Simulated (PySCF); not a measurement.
Zero-point energy (kcal/mol) of eight compounds of closed-shell metals: PBE-D3(BJ) beside PBE0-D3(BJ), computed with PySCF for isolated molecules in the bases named; differences from unrounded values. The eight are the first of their class met in an unordered collection, after screening for sound electronic states; none was chosen by its value. Each level has its own optimised geometry.

| molecule | basis | PBE0-D3(BJ) | PBE-D3(BJ) | difference |
|---|---|---|---|---|
| CH₄FGaO, SMILES [CH3][Ga]([OH])[F] | def2-SVP | 32.47 | 31.40 | -1.07 |
| Ga(Cl)(Br)(OH) (BrClGaHO), SMILES [Ga]([Cl])([OH])[Br] | def2-SVP | 9.98 | 9.58 | -0.40 |
| Ga(H)(Cl)(OMe) (CH₄ClGaO), SMILES C[O][GaH][Cl] | def2-SVP | 31.26 | 30.09 | -1.17 |
| Al(AsH2)(Me)2 (C2H8AlAs), SMILES [CH3][Al]([CH3])[AsH2] | def2-SVP | 54.18 | 52.46 | -1.72 |
| Al(H)2(OH)(MeCN) (C2H6AlNO), SMILES CC#N.[OH][AlH2] (of its parts, which are bonded in the computed structure), neutral, multiplicity 1 | def2-SVP | 46.73 | 45.12 | -1.61 |
| Zn(Cl)(SMe) (CH₃ClSZn), SMILES [Zn]([Cl])[S]C | def2-SVP | 25.20 | 24.38 | -0.81 |
| Al(H)2(NMe2) (C2H8AlN), SMILES C[N](C)[AlH2] | def2-SVP | 60.22 | 58.23 | -1.98 |
| Zn(SMe)(SeH) (CH4SSeZn), SMILES C[S][Zn][SeH] | def2-SVP | 29.35 | 28.38 | -0.97 |

PBE-D3(BJ) lies below PBE0-D3(BJ) in 8 and above it in 0 of the eight; the mean signed difference is -1.22 and the largest -1.98 kcal/mol.
